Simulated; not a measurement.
Abstraction of Cl: C2H5AlCl2 + SnCl3 → C2H5AlCl + SnCl4

Species: C2H5AlCl2 (ethylaluminum dichloride) `C[CH2][Al]([Cl])[Cl]`, singlet; SnCl3 `[Cl][Sn]([Cl])[Cl]`, doublet; C2H5AlCl `C[CH2][Al][Cl]`, doublet; SnCl4 (tin tetrachloride) `[Cl][Sn]([Cl])([Cl])[Cl]`, singlet. A radical takes Cl: the energy is the difference in strength between the Al–Cl bond broken and the Sn–Cl bond made.

Shapes, held fixed at every level: PBE0-D4/def2-TZVP. Flexible molecules stand in one conformer, not always the lowest. Programs: an electronic-structure code. Electronic energies: no zero-point or thermal term.

```json
{"level": "PBE-D4/def2-TZVPP", "kind": "GGA", "ΔE (kJ/mol)": "+150.8", "less CCSD(T)/def2-TZVPP": "+4.2", "core time (sum over the molecules)": "39 s"}
{"level": "B3LYP-D4/def2-TZVPP", "kind": "global hybrid", "ΔE (kJ/mol)": "+158.3", "less CCSD(T)/def2-TZVPP": "+11.7", "core time (sum over the molecules)": "80 s"}
{"level": "PBE0-D4/def2-TZVPP", "kind": "global hybrid", "ΔE (kJ/mol)": "+146.3", "less CCSD(T)/def2-TZVPP": "-0.3", "core time (sum over the molecules)": "61 s"}
{"level": "r2SCAN0-D4/def2-TZVPP", "kind": "global hybrid", "ΔE (kJ/mol)": "+152.0", "less CCSD(T)/def2-TZVPP": "+5.4", "core time (sum over the molecules)": "97 s"}
{"level": "B2PLYP/def2-TZVPP", "kind": "double hybrid", "ΔE (kJ/mol)": "+157.2", "less CCSD(T)/def2-TZVPP": "+10.6", "core time (sum over the molecules)": "89 s"}
{"level": "CCSD/def2-SVP", "kind": "coupled cluster or CI", "ΔE (kJ/mol)": "+148.6", "less CCSD(T)/def2-TZVPP": "+2.0", "core time (sum over the molecules)": "–"}
{"level": "CCSD(T)/def2-TZVPP", "kind": "coupled cluster or CI", "ΔE (kJ/mol)": "+146.6", "less CCSD(T)/def2-TZVPP": "0.0", "core time (sum over the molecules)": "9.8 min"}
```

The highest level, CCSD(T)/def2-TZVPP, gives ΔE = +146.6 kJ/mol; the levels span +146.3 to +158.3. The column of differences is taken from that level and isn't an error. No measured value is set beside it here. Open shells run unrestricted unless RO is named. For atoms past krypton def2 sets carry core potentials with scalar relativity. Correlated rows may include outer-core shells of Sn, which these sets cover unevenly. Core time is wall time times threads, on shared x86 and Arm servers, and rough.

Cost: 30 timed runs behind this (inputs of 4 to 10 atoms) took 1.6 s to 3.2 min of wall time each (median 5.2 s), on 2 to 4 threads of various AMD EPYC, Arm Neoverse and Intel Xeon processors, plus one NVIDIA H100 GPU for one of the runs. Among them: PBE-D4/def2-TZVPP single point (4 runs), 1.6 to 4.2 s each on 2 to 4 threads; PBE0-D4/def2-TZVPP single point (4 runs), 2.8 to 6 s each on 2 to 4 threads; r2SCAN0-D4/def2-TZVPP single point (4 runs), 4.9 to 10 s each on 2 to 4 threads; PBE0-D4/def2-TZVP vibrational analysis (2 runs), 42 s to 3.2 min each on 4 threads. Each time covers all that its run computed. The hosts and some GPUs were shared with other jobs. The program was a development build.
